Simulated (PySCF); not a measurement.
## J couplings in Ga(OMe)3

Cartesian coordinates in Å; atom numbers follow the order of the lines, from 1:
```xyz
16

Ga    0.000   -0.009    0.009
O     1.422    0.406   -0.956
C     2.597   -0.358   -0.996
H     2.575   -1.235   -0.324
H     3.463    0.264   -0.707
H     2.779   -0.726   -2.022
O    -1.432    1.025   -0.049
C    -1.532    2.178   -0.841
H    -0.626    2.381   -1.440
H    -1.719    3.062   -0.205
H    -2.383    2.087   -1.539
O     0.011   -1.447    1.039
C    -1.072   -1.825    1.847
H    -0.732   -1.968    2.888
H    -1.494   -2.786    1.502
H    -1.891   -1.084    1.860
```

Indirect spin–spin couplings were computed at PBE/pcJ-1 (pcSseg-1 on Ga) (without the spin–dipole term) (PySCF 2.14.0 with density-fitted response routines) on a PBE0-D3(BJ)/def2-SVP structure, for the isolated molecule, without vibrational or relativistic corrections. Couplings are averaged over pairs made equivalent by symmetry, fast rotation or ring inversion, so a value needn't be that of the named pair in this geometry, while other rotamers aren't included; one pair stands for each set, and the list holds those of at least 0.8 Hz over up to four bonds, among pairs with at least one C or H atom (others weren't computed).

Isotopes: 13C, 1H, 17O. Couplings to quadrupolar nuclei such as 17O and 33S are rarely resolved in practice.

| pair | bonds | J (Hz) |
| --- | --- | --- |
| O2, C3 | 1 | 25.8 |
| C3, H4 | 1 | ? |
| O2, H4 | 2 | -6.7 |
| H4, H5 | 2 | ? |

Estimate the withheld couplings, with signs.

Results:


- 1J(C3,H4) = 133.0 Hz (bond length 1.105 Å)
- 2J(H4,H5) = -9.9 Hz

Relativistic effects of the heavier atoms present are left out.

Cost: the PBE/pcJ-1 Ga:pcSseg-1 indirect spin-spin coupling run behind this (16 atoms in its input) took 73 s of wall time on one thread of Arm Neoverse N1, with a peak memory of 1.3 GiB. The host was shared with other jobs, which can slow a run.
